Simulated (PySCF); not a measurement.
Spectra and structures to be paired. Computed with PySCF 2.14.0, density-fitted response routines, TDDFT wB97X-D/def2-SVPD, vertical, gas phase, core orbitals frozen in the response. Geometries: GFN2-xTB; one conformer of each isolated species. Triplets are in the Tamm–Dancoff approximation.

A. `[C@@]1(C=C)(C(F)=O)[C@@H](C1)F`
B. `C=CCC[SiH2][SiH2]Cl`
C. `C/C(=C\CF)C(F)=C=O`
D. `C=C1C=C(OC(F)F)C1`

Lowest singlet levels (six at most, fewer where fewer were computed) with oscillator strengths:

1. 2.40 eV (f 0.000); 5.52 eV (f 0.000); 5.77 eV (f 0.573); 6.09 eV (f 0.003); 7.03 eV (f 0.002); 7.35 eV (f 0.004); T1 2.02 eV
2. 6.40 eV (f 0.064); 7.17 eV (f 0.013); 7.20 eV (f 0.009); 7.33 eV (f 0.505); 7.50 eV (f 0.133); 7.72 eV (f 0.099); T1 4.63 eV
3. 5.94 eV (f 0.514); 6.68 eV (f 0.006); 7.01 eV (f 0.074); 7.40 eV (f 0.040); 7.52 eV (f 0.001); 7.61 eV (f 0.015); T1 3.63 eV
4. 6.00 eV (f 0.002); 6.43 eV (f 0.040); 7.05 eV (f 0.337); 7.51 eV (f 0.070); 7.82 eV (f 0.039); 7.97 eV (f 0.017); T1 4.39 eV

**Question.** Match each spectrum to its molecule.

**Answer.** 1 = C, 2 = B, 3 = D, 4 = A.
- A: S1 at 6.00 eV, HOMO-2→LUMO (37%), HOMO-1→LUMO (30%), HOMO→LUMO (24%); Löwdin shares by element: HOMO carbon 80% or more (atoms not listed hold the other 20%); LUMO carbon 44% or more, oxygen 28%, fluorine 10% or more (atoms not listed hold the other 18%); HOMO -9.67 and LUMO 0.98 eV.
- B: S1 at 6.40 eV, HOMO-1→LUMO (57%), HOMO→LUMO (34%); Löwdin shares by element: HOMO carbon 67% or more, silicon 6% or more (atoms not listed hold the other 26%); LUMO silicon 48%, chlorine 14%, hydrogen 6% or more (atoms not listed hold the other 32%); HOMO -9.37 and LUMO 1.05 eV.
- C: S1 at 2.40 eV, HOMO→LUMO (91%), HOMO-1→LUMO (8%); Löwdin shares by element: HOMO carbon 55% or more, oxygen 15% (atoms not listed hold the other 30%); LUMO carbon 52% or more, oxygen 32%, fluorine 8% or more; HOMO -8.25 and LUMO -0.46 eV.
- D: S1 at 5.94 eV, HOMO→LUMO (96%); Löwdin shares by element: HOMO carbon 80% or more (atoms not listed hold the other 20%); LUMO carbon 76% or more (atoms not listed hold the other 24%); HOMO -8.52 and LUMO 1.22 eV.
A and D have S1 within 0.06 eV of each other; their strongest listed levels stand at 7.05 eV (f 0.337) and 5.94 eV (f 0.514).

Timing: 4 timed runs behind this (TDDFT wB97X-D/def2-SVPD; inputs of 15 to 18 atoms) took 47 to 98 s of wall time each, on one thread of various Arm Neoverse processors. The hosts were shared, so the times are rough.
